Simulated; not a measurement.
Program: an electronic-structure code.

Input:

```yaml
crystal:
  periodic: [false, false, false]
  atoms:
    - { symbol: W, position_ang: [-0.151039, -0.231689, -0.250139] }
    - { symbol: F, position_ang: [-0.107055, 0.113693, 1.598693] }
    - { symbol: O, position_ang: [1.698076, -0.653973, -0.201708] }
    - { symbol: H, position_ang: [2.012241, -1.577588, -0.230192] }
    - { symbol: F, position_ang: [0.447536, 1.507456, -0.702996] }
    - { symbol: F, position_ang: [-1.858156, -0.878521, 0.202191] }
    - { symbol: H, position_ang: [-0.046523, -1.863801, -0.766863] }
    - { symbol: F, position_ang: [-0.887118, -0.096533, -1.977522] }
    - { symbol: H, position_ang: [2.001392, 2.912397, 2.327044] }
    - { symbol: H, position_ang: [1.562146, 2.347259, 2.598994] }
basis:
  gaussian: { orbitals: def2-SVP }
hamiltonian:
  xc: revpbe
neb:
  order_check: false
  images: 5
  f_tol: 0.05
  max_iterations: 8
  final_atoms:
    - { symbol: W, position_ang: [0.25996786, 0.10323952, -0.13295291] }
    - { symbol: F, position_ang: [-0.16423, 0.92817741, 2.18334805] }
    - { symbol: O, position_ang: [1.5396352, -0.96111167, -1.06358831] }
    - { symbol: H, position_ang: [2.22104586, -1.38302638, -0.50507236] }
    - { symbol: F, position_ang: [0.23478246, 2.02038653, 0.01968345] }
    - { symbol: F, position_ang: [-1.45029276, -0.49517097, 0.37964075] }
    - { symbol: H, position_ang: [0.66007758, -1.11165524, 1.00312153] }
    - { symbol: F, position_ang: [-0.31590511, 0.25828802, -1.94610458] }
    - { symbol: H, position_ang: [1.6994347, 0.39448658, 0.75163276] }
    - { symbol: H, position_ang: [-0.01301579, 1.8250862, 1.90779363] }
  initial_path: idpp
  relax_end_points: true
```

Launched with:

```bash
$ dft run input.yaml --threads 4 --pin off --max-ram 5120MiB --backend cpu --events-out ev --progress --plain --runs-dir out
```

Q: Does this input run?

A: The program refused the input.

```
Error: invalid value for `basis.gaussian`: such a run doesn't read neb.relax_end_points; remove what it names
```

Timing: the revPBE/def2-SVP path search behind this (10 atoms in its input) lasted 0.03 s of wall time on 4 threads of Arm Neoverse V1. The host was shared with other jobs. The program was a development build.
